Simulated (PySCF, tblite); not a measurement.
Species: C4H10AlBrSi.
Numbering: `[CH3:1][C:2]1([AlH:3][Br:4])[CH2:5][SiH2:6][CH2:7]1` (hydrogens: H8, H9, H10 on C1; H11 on Al3; H12, H13 on C5; H14, H15 on Si6; H16, H17 on C7)

Structure used (GFN2-xTB), in Å, numbered top down from 1:
```
atom  x, y, z in Å
C1     1.0651   -1.4956   -0.3511
C2     0.3448   -0.2089    0.0618
Al3    1.2320    0.9263    1.4642
Br4    3.0644    2.2099    1.1696
C5    -0.0447    0.6487   -1.1845
Si6   -1.8597    0.7218   -0.6105
C7    -1.0724   -0.4796    0.6432
H8     0.4713   -2.0511   -1.0799
H9     2.0323   -1.2684   -0.8032
H10    1.2375   -2.1407    0.5122
H11    0.6031    0.9973    2.8677
H12    0.4964    1.5967   -1.2686
H13    0.1182    0.1100   -2.1182
H14   -2.8668    0.1694   -1.5140
H15   -2.2910    2.0080   -0.0558
H16   -1.1630   -0.2091    1.7040
H17   -1.3746   -1.5225    0.5530
```

Jobs on this species (17 atoms, 96 electrons) with PySCF (density fitting) and tblite. Hardware of each: one thread of an Arm Neoverse N1, shared host. Times come from a shared host and carry two figures at best.

```csv
level and settings,work,basis functions,SCF cycles,wall time
GFN2-xTB,Hessian by finite differences,–,–,–
CAM-B3LYP/def2-SVPD,"8 singlets by full TDDFT, 3 Tamm–Dancoff triplets, polarisability",249,?,?
GFN2-xTB,L-BFGS relaxation,–,–,–
PBE0/pcSseg-1,"shieldings, ring-centre shieldings, charges and field gradients, density and orbital grids written",207,12,93 s
```

Task: Fill in the missing figures.

Result: 
- CAM-B3LYP/def2-SVPD; 8 singlets by full TDDFT, 3 Tamm–Dancoff triplets, polarisability: 2.3 min, 11 SCF cycles
